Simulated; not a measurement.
`CN[CH2][SnH3]` + `CCN` → `CC[NH][SnH3]` + dimethylamine  (ligand exchange at the Sn–C bond)

Calculated with an electronic-structure code (gas phase, PBE0-D4/def2-TZVP geometries, no zero-point term in ΔE). CBS: MP2 limit from def2 TZ/QZ plus the TZ coupled-cluster correction, frozen cores. DFT in def2-TZVPP. B3LYP here is the variant with VWN-RPA as its local correlation; programs differ in this. def2 core potentials past Kr. For Sn outer-core shells are correlated without core-valence functions, which leaves a few kJ/mol of doubt a bond. One conformer a species, not always the lowest.

Task: Is it downhill or uphill in electronic energy at CCSD(T)/CBS, and by how much? (Best estimate.)

Result: The calculation gave: Downhill: ΔE = -0.18 eV.

Task: What do these levels give: PBE-D4, B3LYP-D4, B3LYP, CCSD/def2-TZVPP, MP2/def2-QZVPP, SCS-MP2/def2-QZVPP? (Best estimate.)

Result: the program gave: PBE-D4 -0.13, B3LYP-D4 -0.18, B3LYP -0.18, CCSD/def2-TZVPP -0.17, MP2/def2-QZVPP -0.18, SCS-MP2/def2-QZVPP -0.21 eV.

Largest T1 diagnostic among the species: 0.012.

In def2-TZVPP, CCSD(T) changes the Hartree–Fock value by +0.08 eV (the triples alone add +0.00 eV) and MP2 changes it by +0.07 eV.

Wall-clock times of runs on species here (10 to 13 atoms): PBE-D4/def2-TZVPP single point (4 runs), 1.2 to 3.2 s each; CCSD(T)/def2-TZVPP single point (4 runs), 19 s to 5.7 min each. They ran on 2 to 4 threads of Arm Neoverse V1 or Arm Neoverse V2 (where recorded). Some hosts were shared with other jobs. The program was a development build.
